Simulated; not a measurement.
Species: K2.25+. Configuration: [Ne] 3s2 3p(up 2.5, down 2.25) (fractional occupations, a model configuration). Method: scalar-relativistic Kohn-Sham, r2SCAN, spin-polarised, spherical densities, finite nucleus; meta-GGA in the generalised Kohn-Sham scheme; Fermi nuclear charge, rms radius 3.4349 fm; computed with a radial shooting solver on a logarithmic mesh with Libxc functionals.

Normalised radial functions P(r) = r R(r), r in bohr:

```
   r/bohr * 2p down, o 3s down (the largest magnitude, 1.62, reaches the edge; | marks zero, & curves that meet)
 0.008642                             * o
   0.0109                             * o
  0.01385                             |* o
  0.01747                             |* o
  0.02221                             |*  o
  0.02801                             | * o
  0.03561                             |  * o
  0.04491                             |    &
  0.05709                             |   o  *
    0.072                             |  o      *
  0.09153                             | o          *
   0.1154                            o|                *
   0.1467                         o   |                    *
   0.1851                       o     |                        *
   0.2352                     o       |                          *
   0.2967                     o       |                          *
   0.3771                        o    |                       *
   0.4794                             o                  *
   0.6046                             |      o     *
   0.7686                             |      *     o
   0.9694                             |  *            o
    1.232                             |*              o
    1.554                             *           o
    1.976                             *      o
    2.491                             *  o
    3.167                             *o
    3.994                             &
```

2p down: eigenvalue -311.97 eV, 0 radial nodes, <r> = 0.350 bohr, 90 % of the charge inside 0.577 bohr. 3s down: eigenvalue -61.344 eV, 2 radial nodes at r = 0.107, 0.479 bohr, <r> = 1.23 bohr, 90 % of the charge inside 1.84 bohr.

Time and hardware: the run behind this took 0.09 s of wall time on one thread (processor not recorded).
